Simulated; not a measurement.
# Nudged elastic band run: F$_{2}$GeH$_{2}$

Input:

```yaml
crystal:
  periodic: [false, false, false]
  atoms:
    - { symbol: Ge, position_ang: [0.202213, 0.057991, 0.241173] }
    - { symbol: H, position_ang: [0.211311, -0.063787, 1.763138] }
    - { symbol: F, position_ang: [1.844461, 0.010798, -0.304781] }
    - { symbol: H, position_ang: [-0.474516, 1.26231, -0.409223] }
    - { symbol: F, position_ang: [-0.528769, -1.373411, -0.402406] }
basis:
  gaussian: { orbitals: def2-SVP }
hamiltonian:
  xc: r2scan
  dispersion: d4
neb:
  order_check: false
  images: 7
  f_tol: 0.5
  max_iterations: 60
  final_atoms:
    - { symbol: Ge, position_ang: [-0.59436843, 0.64102238, 0.64279594] }
    - { symbol: H, position_ang: [1.10005113, -0.79315792, 0.33616456] }
    - { symbol: F, position_ang: [1.57033338, 0.00861151, 0.61012832] }
    - { symbol: H, position_ang: [-0.38651612, 1.16972114, -0.855534] }
    - { symbol: F, position_ang: [-0.43479996, -1.13229612, 0.15434618] }
  initial_path:
    images:
      - { positions_ang: [[0.202213, 0.057991, 0.241173], [0.211311, -0.063787, 1.763138], [1.844461, 0.010798, -0.304781], [-0.474516, 1.26231, -0.409223], [-0.528769, -1.373411, -0.402406]] }
      - { positions_ang: [[0.15157953, 0.04353152, 0.18099797], [0.40021283, -0.04811795, 1.68705984], [1.83634241, 0.00803014, -0.10343682], [-0.5387018, 1.26308175, -0.43524368], [-0.59473297, -1.37262446, -0.4414763]] }
      - { positions_ang: [[0.10094607, 0.02907204, 0.12082293], [0.58911466, -0.03244891, 1.61098167], [1.82822382, 0.00526229, 0.09790737], [-0.6028876, 1.2638535, -0.46126437], [-0.66069694, -1.37183791, -0.48054661]] }
      - { positions_ang: [[0.0503126, 0.01461255, 0.0606479], [0.77801649, -0.01677986, 1.53490351], [1.82010522, 0.00249443, 0.29925155], [-0.6670734, 1.26462524, -0.48728505], [-0.72666091, -1.37105137, -0.51961691]] }
      - { positions_ang: [[-0.00032086, 0.00015307, 0.00047287], [0.96691832, -0.00111082, 1.45882534], [1.81198663, -0.00027343, 0.50059574], [-0.7312592, 1.26539699, -0.51330574], [-0.79262489, -1.37026482, -0.55868721]] }
      - { positions_ang: [[-0.14883275, 0.1603704, 0.16105363], [1.00020152, -0.19912259, 1.17816015], [1.75157332, 0.00194781, 0.52797888], [-0.64507343, 1.24147803, -0.5988628], [-0.70316865, -1.31077265, -0.38042886]] }
      - { positions_ang: [[-0.29734465, 0.32058773, 0.3216344], [1.03348472, -0.39713437, 0.89749495], [1.69116, 0.00416904, 0.55536203], [-0.55888766, 1.21755907, -0.68441987], [-0.61371242, -1.25128047, -0.20217052]] }
      - { positions_ang: [[-0.44585654, 0.48080505, 0.48221517], [1.06676793, -0.59514614, 0.61682976], [1.63074669, 0.00639028, 0.58274518], [-0.47270189, 1.1936401, -0.76997693], [-0.52425619, -1.1917883, -0.02391217]] }
      - { positions_ang: [[-0.59436843, 0.64102238, 0.64279594], [1.10005113, -0.79315792, 0.33616456], [1.57033338, 0.00861151, 0.61012832], [-0.38651612, 1.16972114, -0.855534], [-0.43479996, -1.13229612, 0.15434618]] }
```

Command:

```bash
$ dft run input.yaml --threads 1 --pin off --max-ram 2048MiB --backend cpu --events-out ev --progress --plain --runs-dir out
```

Output, in part (warnings, iteration lines, the closing report on the highest movable image, with atoms numbered from 0):

```
NEB end point (image 0): max|allowed force component| = 2.293e-2 eV/Å (the criterion of neb.relax_end_points is 1.000e-1)
NEB end point (image 8): max|allowed force component| = 2.960e-2 eV/Å (the criterion of neb.relax_end_points is 1.000e-1)
NEB iter   1: max|band force component| = 9.021e0 eV/Å  barrier→ = 4.3656 eV  barrier← = 2.8975 eV  Δτ_max = 0.1950 Å  (224 SCF iters)
NEB iter   2: max|band force component| = 2.121e0 eV/Å  barrier→ = 2.7437 eV  barrier← = 1.2757 eV  Δτ_max = 0.1956 Å  (225 SCF iters)
NEB iter   3: max|band force component| = 1.463e0 eV/Å  barrier→ = 2.4866 eV  barrier← = 1.0186 eV  Δτ_max = 0.1958 Å  (207 SCF iters)
NEB iter   4: max|band force component| = 1.497e0 eV/Å  barrier→ = 2.6469 eV  barrier← = 1.1789 eV  Δτ_max = 0.1006 Å  (207 SCF iters)
NEB iter   5: max|band force component| = 1.148e0 eV/Å  barrier→ = 2.5531 eV  barrier← = 1.0850 eV  Δτ_max = 0.1011 Å  (204 SCF iters)
NEB iter   6: max|band force component| = 1.358e0 eV/Å  barrier→ = 2.5065 eV  barrier← = 1.0384 eV  Δτ_max = 0.0506 Å  (206 SCF iters)
NEB iter   7: max|band force component| = 1.025e0 eV/Å  barrier→ = 2.5042 eV  barrier← = 1.0362 eV  Δτ_max = 0.0507 Å  (184 SCF iters)
NEB iter   8: max|band force component| = 6.689e-1 eV/Å  barrier→ = 2.5267 eV  barrier← = 1.0587 eV  CI = image 3  Δτ_max = 0.0993 Å  (182 SCF iters)
NEB iter   9: max|band force component| = 8.454e-1 eV/Å  barrier→ = 2.5460 eV  barrier← = 1.0780 eV  CI = image 3  Δτ_max = 0.0498 Å  (188 SCF iters)
NEB iter  10: max|band force component| = 1.856e-1 eV/Å  barrier→ = 2.5422 eV  barrier← = 1.0741 eV  CI = image 3  Δτ_max = 0.0000 Å  (369 SCF iters)
Total energy: -61969.82971063 eV, -2277.3492372066 hartree
Atom 0 at    -0.259307     0.097789     0.350345 Å, force     0.132549    -0.137469     0.035156 eV/Å
Atom 1 at     0.984439    -0.072955     1.412404 Å, force    -0.065108     0.026367    -0.131231 eV/Å
Atom 2 at     1.743292    -0.016488     0.365885 Å, force    -0.039847     0.027781     0.065459 eV/Å
Atom 3 at    -0.566712     1.223147    -0.677167 Å, force     0.000439     0.003496    -0.007455 eV/Å
Atom 4 at    -0.647012    -1.337593    -0.563566 Å, force    -0.028034     0.079826     0.038072 eV/Å
Dipole moment:    -0.212461     0.344798     0.277360 e Å
```

The forces met the threshold. The threshold of 0.5 eV/Å is loose, so the images may lie well off the minimum-energy path. Neighbouring images differ by up to 1.2 eV, so the band resolves the path poorly. Another band between the same ends (7 images) ends at a top of the same energy, where a vibrational analysis finds 1 clearly imaginary mode. The orbitals stay closed-shell, which can raise the energy where a bond breaks towards radicals; this wasn't checked here.

Final band (atoms are numbered from 1 in the order of the input):

```
image  path coordinate (Å)  energy (kJ/mol)  Ge1–H2 (Å)  Ge1–F3 (Å)  H2–F3 (Å)
    0                 0.00              0.0        1.53        1.73       2.64
    1                 0.43             33.9        1.52        1.73       2.22
    2                 0.85            151.2        1.52        1.81       1.75
    3                 1.28            245.3        1.64        2.01       1.29
    4                 1.75            185.1        2.11        2.29       0.95
    5                 2.23            170.0        2.60        2.35       0.93
    6                 2.71            164.6        2.68        2.34       0.93
    7                 3.20            152.6        2.55        2.34       0.94
    8                 3.68            141.6        2.24        2.26       0.97
```

Time of the run: 3.4 min on 1 thread of Intel(R) Xeon(R) Platinum 8488C (Sapphire Rapids), with other jobs on the host, peak memory 0.14 GiB.
